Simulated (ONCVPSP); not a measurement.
**Be (Z = 4): excitation energies, all-electron against ONCV**

ONCVPSP 4.0.1 input, shortened (lines: element, Z, core and valence counts, functional; n l f; lmax; l rc ep ncon nbas qcut; lloc lpopt rc5 dvloc0; l nproj debl; icmod fcfact rcfact), PBE, scalar-relativistic:

```
  Be 4.00    1    1        4      upf
    1    0    2.00
    2    0    2.00
    2
    0    1.40    0.00    4    7    5.30
    1    1.45    0.03    3    6    4.50
    2    1.05    0.40    3    7   10.50
    4    2    0.70    0.00
    0    2    3.50
    1    2    1.40
    2    2    0.30
    3    2.00    1.10
```

Energies are relative to the spin-unpolarised reference configuration 2s2; without spin polarisation the order of configurations can differ from experiment. Not all tests gave a result: 1 of 4 tests not solved or not reliable.

```json
{"valence configuration": "2s1", "charge": "+1", "ΔE all-electron (eV)": "9.551", "error AE − PS (meV)": "+9.4"}
{"valence configuration": "2s1.5", "charge": "+0.5", "ΔE all-electron (eV)": "3.761", "error AE − PS (meV)": "+1.1"}
{"valence configuration": "2s1 2p1", "charge": "0", "ΔE all-electron (eV)": "3.612", "error AE − PS (meV)": "+1.5"}
```

Levels in the configuration 2s1 2p1:

```tsv
level	all-electron (eV)	pseudo (eV)
2s	-6.165	-6.168
2p	-2.535	-2.541
```

Timing: the ONCVPSP run behind this took 1.9 s of wall time on one thread (processor not recorded).
